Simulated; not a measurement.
`[SiH3]B(Cl)Cl` + `C#C[SeH]` → `C#C[Se][SiH3]` + `ClBCl`  (cleavage of the Si–B bond)

Gas-phase electronic energies from the program, PBE0-D4/def2-TZVP geometries. CCSD(T)/CBS is the MP2 limit (def2-TZVPP, def2-QZVPP) plus CCSD(T) − MP2 in def2-TZVPP, frozen cores. This one scheme is used for every species. DFT in def2-TZVPP. B3LYP here is the variant with VWN-RPA as its local correlation; programs differ in this. HSE06 is defined as in plane-wave codes. For Se outer-core shells are correlated without core-valence functions, which leaves a few kJ/mol of doubt a bond. Scalar relativity is left out up to krypton. One conformer a species, not always the lowest.

Problem. Is it downhill or uphill in electronic energy at CCSD(T)/CBS, and by how much? (Best estimate.)

Solution. The program gave: Downhill: ΔE = -0.84 eV.

Problem. What do these levels give: BLYP-D4, B97M-V, B3LYP-D4, BHLYP-D4, ωB97X-V, PBE, revPBE, r2SCAN, HSE06, CCSD(T)/def2-SVP, HF/def2-TZVPP, MP2/def2-TZVPP? (Best estimate.)

Solution. Computed: BLYP-D4 -0.78, B97M-V -0.75, B3LYP-D4 -0.81, BHLYP-D4 -0.87, ωB97X-V -0.81, PBE -0.74, revPBE -0.75, r2SCAN -0.81, HSE06 -0.80, CCSD(T)/def2-SVP -0.74, HF/def2-TZVPP -0.92, MP2/def2-TZVPP -0.92 eV.

Largest T1 diagnostic among the species: 0.013.

At CCSD(T), def2-SVP lies +0.10 eV from the extrapolated value and def2-TZVPP +0.03 eV. From BLYP to BHLYP (50 % exact exchange), in def2-TZVPP and without D4, ΔE moves by −0.09 eV.

Wall-clock times of runs on species here (4 to 8 atoms): BLYP-D4/def2-TZVPP single point (4 runs), 0.85 to 2.5 s each; B3LYP-D4/def2-TZVPP single point (4 runs), 1.6 to 5.5 s each; B97M-V/def2-TZVPP single point (4 runs), 2.6 to 11 s each; PBE0-D4/def2-TZVP vibrational analysis (4 runs), 13 s to 2.3 min each. They ran on 2 to 4 threads of various AMD EPYC and Arm Neoverse processors. The hosts were shared, so the times are rough. The program was a development build.
